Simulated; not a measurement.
All-electron atom: the tellurium ion Te3+ in [Kr] 4d10 5s2 4f1 (not the ground configuration). Method: scalar-relativistic Kohn-Sham, Wu-Cohen GGA, spin-polarised, spherical densities, point nucleus; open shells are filled with parallel spins first (spin-orbit coupling, left out, can overturn this in heavy ions); computed with a radial shooting solver on a logarithmic mesh with Libxc functionals.

Normalised radial functions P(r) = r R(r), r in bohr:

```
   r/bohr * 4p down, o 5s down, + 4f up (the largest magnitude, 1.28, reaches the edge; | marks zero, & curves that meet)
 0.002021                             &o
 0.002717                             &o
 0.003653                             &o
 0.004912                             & o
 0.006604                             +*o
 0.008878                             +*o
  0.01194                             + *o
  0.01605                             + o*
  0.02158                             + o *
  0.02901                             +o    *
    0.039                            o+       *
  0.05244                          o  +         *
   0.0705                         o   +         *
  0.09478                         o   +     *
   0.1274                            &+
   0.1713                   *         |+ o
   0.2304              *              |+    o
   0.3097                   *         | + o
   0.4164                          o  |   +*
   0.5554                    o        |    +               *
   0.7467                      o      |      +                   *
    1.004                             |   o   +            *
     1.35                             |        +*    o
    1.815                             |  *       +      o
     2.44                             |*         + o
     3.28                             *    o     +
     4.41                             *o      +
    5.929                             &   +
    7.971                             &+
    10.72                             &
```

4p down: eigenvalue -146.97 eV, 2 radial nodes at r = 0.123, 0.384 bohr, <r> = 0.820 bohr, 90 % of the charge inside 1.20 bohr. 5s down: eigenvalue -43.905 eV, 4 radial nodes at r = 0.0346, 0.137, 0.368, 0.909 bohr, <r> = 1.90 bohr, 90 % of the charge inside 2.72 bohr. 4f up: eigenvalue -13.223 eV, 0 radial nodes, <r> = 2.97 bohr, 90 % of the charge inside 4.86 bohr.

The run behind this took 0.22 s on one thread (processor not recorded).
